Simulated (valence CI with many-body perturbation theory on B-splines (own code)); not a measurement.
**Ladder of approximations for At12+**

Calculated by valence CI with perturbative core correlation (CI+MBPT): five valence electrons over a frozen Dirac-Fock core [Xe] 4f14, radial functions for each j: 7 s, 7 p, 8 d, 6 f, 4 g, 1 h, with the one-electron correlation potential Σ1, the two-electron term Σ2, the three-electron term Σ3, Breit, model QED; selected CI, second order for the rest, scaled by the run's own slope (own B-spline code, finite nucleus).

No measured spectrum was set against this ion. As an estimate, terms of the open shell hold to 2 to 4 % of their energy, and close levels can change places. Among the levels kept, up to 540 cm⁻¹ of a level comes from second order outside the variational space, and about a tenth of that is noise between levels of different J, which matters for small intervals. The list stops below the first excitations out of the core. Only levels of the ground parity were solved; by the run's estimate the other parity begins above the list, which can be wrong where configurations are misplaced.

Each rung adds one term. CI alone is the Dirac-Coulomb CI over the frozen core; QED comes last and gives the full result, which names the levels. Energies are above (5d3/2^4 5d5/2) J=5/2 on the same rung, in cm⁻¹.

Levels are named by their leading jj configuration (3d3/2^4 stands for four electrons in 3d with j = 3/2), which in mixed levels can hold well under half, so a name can repeat and another be missing. Letters in brackets count levels of one name in rising energy.

```tsv
Level	CI alone	+ Σ1	+ Σ2	+ Σ3	+ Breit	Full
(5d3/2^3 5d5/2^2) J=5/2 [a]	26359	26881	26620	26512	26174	26229
(5d3/2^3 5d5/2^2) J=7/2 [a]	43395	44112	43122	42789	42351	42419
(5d3/2^3 5d5/2^2) J=3/2 [a]	43973	44688	44777	44308	43926	43994
(5d3/2^3 5d5/2^2) J=11/2	47588	48368	46667	46369	45864	45934
(5d3/2^3 5d5/2^2) J=9/2	51358	52211	50768	50421	49886	49965
(5d3/2^3 5d5/2^2) J=5/2 [b]	52057	53023	52428	52041	51449	51543
(5d3/2^3 5d5/2^2) J=1/2	53936	54862	55325	54826	54317	54405
(5d3/2^3 5d5/2^2) J=7/2 [b]	62463	63333	62074	61287	60785	60864
(5d3/2^2 5d5/2^3) J=5/2 [a]	67724	69115	69680	69310	68457	68596
(5d3/2^3 5d5/2^2) J=3/2 [b]	74259	75378	76196	75562	74945	75051
(5d3/2^2 5d5/2^3) J=7/2 [a]	75890	77498	77026	76556	75542	75702
(5d3/2^2 5d5/2^3) J=11/2	79358	81041	79420	79096	78020	78182
(5d3/2^2 5d5/2^3) J=9/2 [a]	81660	83284	82268	81787	80761	80920
(5d3/2^2 5d5/2^3) J=1/2 [a]	81232	82993	83437	82942	81905	82079
(5d3/2^2 5d5/2^3) J=3/2 [a]	83949	85690	87185	86578	85533	85707
(5d3/2^2 5d5/2^3) J=13/2	87946	89713	87440	87051	85885	86053
(5d3/2^2 5d5/2^3) J=5/2 [b]	88033	89750	89594	88974	87939	88107
(5d3/2^2 5d5/2^3) J=9/2 [b]	96520	98271	98376	97628	96543	96713
(5d3/2^2 5d5/2^3) J=7/2 [b]	99700	101487	100412	99609	98497	98669
```

Task: How does the ionisation energy move along the ladder, and which term matters most?

Result: CI alone 233.17, + Σ1 234.87, + Σ2 236.52, + Σ3 236.54, + Breit 236.54, + QED 236.55 eV. The largest step is Σ1, 1.70 eV, with Σ2 about as large (1.65). NIST lists 236 ± 3 eV (theoretical).

Run time: the run behind this needed 11 min of wall time on one thread of Intel Xeon at 2.3 GHz. The host was shared, so the time is rough.
